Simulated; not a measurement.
Results of a calculation; reference values are marked as such.
Task: Coulomb parameter of the 3d shell of the manganese ion Mn+ in the model configuration [Ar] 3d5 4s1, as a second difference U = [E(n + 0.5) + E(n - 0.5) - 2 E(n)] / (0.5)^2 with all orbitals relaxed. "Bare": the charge of the atom changes with n. "Screened": the 4s shell takes up the change at fixed total charge, which measures U(3d,3d) + U(4s,4s) - 2 U(3d,4s). Level of theory: scalar-relativistic Kohn-Sham, r2SCAN, spin-unpolarised, spherical densities, finite nucleus; meta-GGA in the generalised Kohn-Sham scheme; Fermi nuclear charge, rms radius 3.7057 fm (a radial shooting solver on a logarithmic mesh with Libxc functionals). Estimate both.

Result: U(bare) = 13.613 eV, U(screened by 4s) = 2.776 eV, against the Slater integral F0(3d,3d) = 21.519 eV with frozen orbitals.

Run times: 5 timed runs behind this took 0.06 to 0.08 s of wall time each (median 0.07 s), on one thread (processor not recorded).
